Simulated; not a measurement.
Species: Cu+. Configuration: [Ar] 3d10 (the NIST ground configuration).

All-electron calculation, Dirac Kohn-Sham, exchange-only LDA, spin-unpolarised, spherical densities, finite nucleus; Fermi nuclear charge, rms radius 3.8823 fm. Program: a radial shooting solver on a logarithmic mesh with Libxc functionals.

Energy parts (hartree):
| part | energy |
|---|---|
| total | -1649.48382 |
| kinetic | 1679.17589 |
| electron-nucleus | -3974.16798 |
| Hartree | 707.71619 |
| exchange | -62.20792 |

Orbitals (lengths in bohr, moments of r in powers of bohr; <r^-3> diverges for s and p1/2; r(max) is where P^2 peaks):
orbital  occ.  eigenvalue (hartree)      <r>  <r^-3>       <r^4>   r(max)  small-component weight
1s1/2       2             -324.7693  0.05221       -  0.00003457  0.03417                1.09e-02
2s1/2       2             -39.20559   0.2355       -    0.007462   0.1971                2.06e-03
2p1/2       2             -34.41925   0.2044       -    0.005355   0.1563                2.05e-03
2p3/2       4             -33.66793   0.2077   683.9    0.005651   0.1591                2.02e-03
3s1/2       2              -4.45964   0.7140       -      0.5733   0.6143                4.55e-04
3p1/2       2              -2.97743   0.7440       -      0.7744   0.6143                4.07e-04
3p3/2       4              -2.88240   0.7551   87.05      0.8228   0.6225                3.98e-04
3d3/2       4              -0.46999    1.017   7.725       6.603   0.5990                2.50e-04
3d5/2       6              -0.45997    1.027   7.512       6.934   0.6022                2.47e-04

The highest occupied level is 3d5/2 at -12.516 eV. Summed over all electrons, <r^2> = 20.18 bohr^2, which gives a Langevin (diamagnetic) susceptibility term of -16 x 10^-6 cm^3/mol.

The calculation behind this needed 0.07 s of wall time on one thread (processor not recorded).
